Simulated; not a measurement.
A search over several starts for the lowest SCF solution of CH3Cl2Ga⁺, that is GaCl2Me with one electron fewer at the given spin, in a small basis.

```yaml
crystal:
  periodic: [false, false, false]
  atoms:
    - {symbol: Ga, position_ang: [0.463300, 0.809562, 0.004565]}
    - {symbol: Cl, position_ang: [2.607449, 0.925630, 0.023418]}
    - {symbol: Cl, position_ang: [-0.507906, 2.723899, -0.047362]}
    - {symbol: C, position_ang: [-0.503915, -0.871530, 0.014317]}
    - {symbol: H, position_ang: [-0.584198, -1.238023, -1.021031]}
    - {symbol: H, position_ang: [-1.515785, -0.729946, 0.418735]}
    - {symbol: H, position_ang: [0.041055, -1.619592, 0.607369]}
basis:
  gaussian: {orbitals: def2-SVP}
total_charge: 1
magnetization: {spin_polarized: true, initial_magnetization: 1}
hamiltonian: {xc: pbe0, dispersion: d4}
output: {orbitals: {seedname: orbitals}}
```

```sh
$ dft run in.yaml --threads 4 --pin off --events-out ev --progress --plain --max-ram 3916MiB
```

It prints (some lines left out):

```
Functional definition: PBE0
938 factors; integrals over basis functions are off by at most 1.2e-3 eV
mean field evaluation 1: about -78461.9726 eV, gradient 4.1e1 eV
mean field evaluation 2: about -78441.9413 eV, gradient 6.0e1 eV
mean field evaluation 4: about -78469.6888 eV, gradient 5.0e0 eV
mean field evaluation 8: about -78469.8373 eV, gradient 5.4e-1 eV
mean field evaluation 16: about -78469.9160 eV, gradient 2.0e-2 eV
mean field evaluation 32: about -78470.1688 eV, gradient 1.7e-3 eV
mean field -78470.16878258 eV, -2883.7255137689 hartree, gradient 1.3e-5 eV, S^2 0.759103; 6 other end points of the search recorded, 0 dependent functions left out
reference -78470.16880778 eV, -2883.7255146950 hartree; 37, 36 occupied and 60, 61 virtual orbitals, 938 factors
Total energy: -78470.30175009 eV, -2883.7304002347 hartree
```

It took 6 s on 4 threads of Arm Neoverse V2 on a shared host.
